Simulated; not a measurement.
Species: SrCl2, charge 0, singlet. SrCl2 (SMILES [Cl][Sr][Cl]).
B3LYP-D3(BJ)/def2-TZVP minimum from the program:
```xyz
3

Sr     0.1863    -0.3163     0.1135
Cl     1.5438     0.7669    -1.8498
Cl    -1.9601    -0.0599     1.5960
```
Charge 0, spin multiplicity 1.

Wanted: atomisation energy (electronic, to ground-state atoms), in kJ/mol. Open shells are spin-unrestricted; no spin-orbit coupling. Correlated methods leave the cores frozen (noble-gas shells, and filled d and f shells in the p block). Past Kr the def2 sets carry scalar-relativistic core potentials. CBS(X,Y): correlation extrapolated as X^-3, Hartree-Fock from the larger set. A bracket is a step between two methods taken in the basis named. Where a partner has so few electrons that a lower coupled-cluster level is exact, that level stands in. The restricted determinant of Sr ([Sr], singlet) is unstable towards broken spin symmetry in at least one set run.

CCSD(T)/CBS(def2-TZVPP,def2-QZVPP) + [CCSDT(Q) - CCSD(T)]/def2-TZVPP + [CCSDTQ - CCSDT(Q)]/def2-SVP gives 910.6 kJ/mol.

### Question
What does PBE/def2-TZVPD give here, and how do the other levels compare?

### Answer
PBE gives 877.3 kJ/mol, 33.3 kJ/mol below it. Differences of the others: r2SCAN/def2-TZVPD 5.5; B3LYP/def2-TZVPD -65.8; PBE0/def2-TZVPD -34.8; B2PLYP/def2-TZVPD -52.4; CCSD(T)/CBS(def2-TZVPP,def2-QZVPP) 0.5 kJ/mol.
